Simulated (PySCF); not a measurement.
Intended: F3OTa, charge +1, doublet, geometry from GFN2-xTB (such geometries of metal compounds can be far from the true shape) (the multiplicity is a formal guess) (core potentials on Ta), TPSS/def2-SVP in PySCF.

Input for PySCF:
```python
from pyscf import gto, scf, dft

mol = gto.M(
    atom='''
Ta
O  1 1.796662
F  1 1.802046 2 109.571199
F  1 1.802046 2 109.571199 3 -120.000000
F  1 1.802046 2 109.571199 3 120.000000
''',
    basis='def2-svp',
    ecp={'Ta': 'def2-svp'},
    charge=1,
    spin=3,
    verbose=3,
)

mf = dft.UKS(mol)
mf.xc = 'tpss'
mf.kernel()
```

The log (banner, timings and long lists left out):

```
converged SCF energy = -431.119238730488  <S^2> = 3.7570618  2S+1 = 4.0035293
```

Q: What went wrong, and how is it mended?

A: The spin was typed as 3, another state of the same parity. The run ends without an error, but with the wrong result: -431.11924 Eh against -431.36709 Eh for the correct input (155.5 kcal/mol). Signs: electrons (alpha, beta) 25, 22 in place of 24, 23; <S^2> 3.76 in place of 0.75. Mend: spin=1.
```diff
     charge=1,
-    spin=3,
+    spin=1,
 )
```
